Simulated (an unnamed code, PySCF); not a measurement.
Energy difference R1 → P1 + P2, each structure at its B3LYP-D3(BJ)/def2-SVP stationary point, reached from a drawn start (curvature not checked).
R1: Cl3La (SMILES [Cl][La]([Cl])[Cl]), charge 0, multiplicity 1.
P1, Cl2La (SMILES [Cl][La][Cl]) (charge 0, multiplicity 2):
```xyz
3

La     0.0039     0.0053    -0.9130
Cl     2.2048    -0.0063     0.4658
Cl    -2.2086     0.0010     0.4472
```
P2: Cl atom, charge 0, multiplicity 2.

```
level                                reaction energy (eV)  cost
-----------------------------------  --------------------  ----
HF/def2-SVP                                         4.376     -
HF/def2-TZVPP                                       4.314     -
HF/def2-QZVPP                                       4.318     -
SVWN5/def2-TZVPP                                    5.681  ×0.4
PBE/def2-TZVPP                                      5.233    ×1
BLYP/def2-TZVPP                                     5.022    ×1
r2SCAN/def2-TZVPP                                   5.259    ×3
B3LYP/def2-TZVPP                                    5.097    ×2
PBE0/def2-TZVPP                                     5.225  ×0.8
M06-2X/def2-TZVPP                                   5.215     -
wB97X-V/def2-TZVPP                                  5.461    ×3
wB97M-V/def2-TZVPP                                  5.405    ×4
MP2/def2-SVP                                        5.246     -
MP2/def2-TZVPP                                      5.464     -
MP2/def2-QZVPP                                      5.554     -
MP2/CBS(def2-TZVPP, def2-QZVPP)                     5.617     -
SCS-MP2/def2-SVP                                    5.169     -
SCS-MP2/def2-TZVPP                                  5.381     -
SCS-MP2/def2-QZVPP                                  5.483     -
CCSD/def2-SVP                                       5.064     -
CCSD/def2-TZVPP                                     5.214     -
CCSD/def2-QZVPP                                     5.305     -
CCSD(T)/def2-SVP                                    5.105  ×0.5
CCSD(T)/def2-TZVPP                                  5.290    ×4
CCSD(T)/def2-QZVPP                                  5.389  ×20*
CCSD(T)/CBS(def2-TZVPP, def2-QZVPP)                 5.458  ×20*
```

P less R. No zero-point or thermal terms; singlets are restricted closed shells; open shells are unrestricted; no spin–orbit coupling. The spin states of the d-block species are the ones drawn and need not be the lowest.

Cores are frozen in the correlated methods. CBS: X⁻³ extrapolation of the correlation energy, Hartree–Fock from the larger set.

Codes used: unnamed code (Gaussian basis) for Hartree–Fock, density functionals and correlated methods; PySCF for M06-2X. Each number belongs to the level named beside it. Elements past Kr take the def2 small-core potentials, without spin–orbit coupling.

Costs are rough ratios of core time to PBE/def2-TZVPP (about 14 s over the structures, on one shared machine); a dash marks a level with no comparable run of its own. A star marks coupled-cluster runs past 200 virtual orbitals, where the program's memory plan changes under this machine's limit, so their costs aren't comparable with smaller runs.

The unnamed code is a program for electronic structure.
